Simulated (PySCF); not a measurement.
**Electron correlation in Ge⁻ (germanium, charge -1)**

[Ar] 3d10 4s2 4p3, high-spin 4S determinant. All numbers are calculated (PySCF 2.14, no relativity, point nucleus, in def2-TZVPPD (7s5p5d1f, 54 functions)). Frozen: [Ne]; 23 electrons correlated.

```tsv
level	correlation energy (mhartree)
CCSD	-326.31
(T)	-9.71
CCSD(T)	-336.02
```

Diagnostics: T1 = 0.0075, D1 = 0.0178, largest double amplitude 0.046.

Q: Is a single reference adequate?

A: Yes, within this model without spin-orbit coupling: T1 lies below 0.03 and no double amplitude reaches 0.07.

This basis was not built for core-valence correlation, so the inner-shell part is incomplete.
